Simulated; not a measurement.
Gas-phase electronic energies from the program, PBE0-D4/def2-TZVP geometries. CBS: MP2 limit from def2 TZ/QZ plus the TZ coupled-cluster correction, frozen cores. For Se outer-core shells are correlated without core-valence functions, which leaves a few kJ/mol of doubt a bond. Scalar relativity is left out up to krypton. One conformer a species, not always the lowest.

Consider the ligand exchange at a B–C bond: `CB/C=C/[SiH3]` + `OC=[Se]` → `CBOC=[Se]` + `C=C[SiH3]`.

```csv
species,CCSD(T)/CBS(def2) energy (Eh)
`CB/C=C/[SiH3]`,-433.41942
`OC=[Se]`,-2515.09992
`CBOC=[Se]`,-2579.79950
`C=C[SiH3]`,-368.76077
```

Q: Work out ΔE.

A: ΔE = (-2579.79950) + (-368.76077) − (-433.41942) − (-2515.09992) = -0.04093 Eh = -25.7 kcal/mol.

Largest T1 diagnostic among the species: 0.017.

In def2-TZVPP, CCSD(T) changes the Hartree–Fock value by +1.1 kcal/mol (the triples alone add +0.1 kcal/mol) and MP2 changes it by +1.3 kcal/mol.

Wall times of runs on species here: CCSD(T)/def2-TZVPP single point (4 runs), 19 s to 4.6 min each. They ran on 2 to 4 threads of various Arm Neoverse and Intel Xeon processors (where recorded). Some shared hosts; development build.
